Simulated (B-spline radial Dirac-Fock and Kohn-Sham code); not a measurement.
**How the binding energies of Ac⁵¹⁺ add up**

System: the Ac⁵¹⁺ ion, [Kr] 4d2; nuclear rms radius 5.6697 fm (A = 227).

Level of theory: Dirac-Fock (average of configuration) total-energy differences with a finite nucleus, the Breit interaction including its frequency dependence, and self-energy and vacuum-polarisation corrections; a B-spline atomic structure program. Correlation and solid-state effects are left out. Energies are counted from the vacuum level.

All terms are in eV, carry their sign (relaxation lowers the binding energy) and add up to the binding energy; ⟨r⟩ is the mean radius of the orbital in the initial state.

```
  subshell  −ε (Koopmans)  relaxation    Breit  self-energy  vacuum polarisation  binding energy  ⟨r⟩ (bohr)
    K (1s)       110187.9      -65.55  -430.54      -298.78                71.17        109464.2       0.014
   L1 (2s)        22672.3      -26.43   -53.70       -47.82                10.91         22555.3       0.059
L2 (2p1/2)        21910.8      -31.61   -87.24        -3.43                 1.11         21789.6       0.048
L3 (2p3/2)        18653.0      -26.57   -48.35        -4.30                -0.34         18573.4       0.058
   M1 (3s)         7634.4       -6.53   -11.55       -11.53                 2.60          7607.4       0.152
M2 (3p1/2)         7297.4       -7.48   -18.67        -1.12                 0.29          7270.5       0.143
M3 (3p3/2)         6522.0       -6.06   -10.00        -1.18                -0.11          6504.7       0.160
M4 (3d3/2)         5995.5       -8.11    -8.53         0.74                -0.12          5979.5       0.138
M5 (3d5/2)         5835.9       -7.51    -5.83         0.33                -0.11          5822.8       0.143
   N1 (4s)         3541.0       -0.94    -3.71        -3.72                 0.84          3533.5       0.309
N2 (4p1/2)         3381.4       -1.06    -5.85        -0.35                 0.10          3374.3       0.304
N3 (4p3/2)         3129.8       -0.86    -3.10        -0.38                -0.04          3125.4       0.329
 N4,5 (4d)         2878.8       -0.94    -1.93         0.15                -0.04          2876.0       0.322
```

For the deepest level, K (1s), the Breit terms make up -0.393 % of the binding energy, QED -0.208 % and orbital relaxation -0.060 %.

Going to the tabulated ground configuration of the next ion removes an electron from N4,5 (4d), computed at 2876.0 eV. NIST lists 2908 ± 4 eV as the ionisation energy of this species (theoretical), +32.01 eV from the computed value. Where a p, d or f shell is open in either ion the computed value averages over both j values and all terms, while the table refers to the lowest levels; that difference holds spin-orbit splitting (largest in heavy or highly charged ions), term energies where several electrons share open shells, and correlation, and it can reach 10 % or more.
